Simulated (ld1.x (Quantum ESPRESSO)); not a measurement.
# Building the ultrasoft potential for Ca (PBE, scalar-relativistic).

Ca (Z = 20), ultrasoft, made with ld1.x (Quantum ESPRESSO) 7.5 (PBE, scalar-relativistic). Core [Ne], reference 3s2 3p6 3d0 4s0 4p0 (charge +2). Waves: 3s (bound): rcut 1.70, rcutus 1.90 bohr; 4s (bound, empty): rcut 1.70, rcutus 1.90 bohr; 3p (bound): rcut 1.75, rcutus 2.00 bohr; 4p (bound, empty): rcut 1.75, rcutus 2.00 bohr; 3d (bound, empty): rcut 1.75, rcutus 2.20 bohr; 3d channel at 0.95 Ry: rcut 1.75, rcutus 2.20 bohr. Local part: all-electron potential smoothed inside 1.45 bohr (lloc = -1). Core correction: a·sin(br)/r model core inside 1.20 bohr. Augmentation charge: PSQ, radius 1.75 bohr.

Calculated quality:

```json
{
 "Largest excitation error": "+161 meV (all-electron minus pseudo) for 3s1 3p6 3d0 4s2 4p0, out of 7 test configurations",
 "Lowest eigenvalue of the overlap operator": "-0.74 (p channel); it is negative, so in a basis up to 400 Ry S is not positive definite and the file is unfit for use",
 "Density cutoff estimated by the generator": "167 Ry"
}
```

The ghost test of this file was not conclusive. Its overlap operator is not positive definite in a basis up to 400 Ry (lowest eigenvalue p -0.74), so the file is unfit for use: the generalised eigenproblem breaks down once the basis is large enough, and its test numbers describe a broken file.

Generation and tests took about 3.4 s on one core of a shared server CPU.
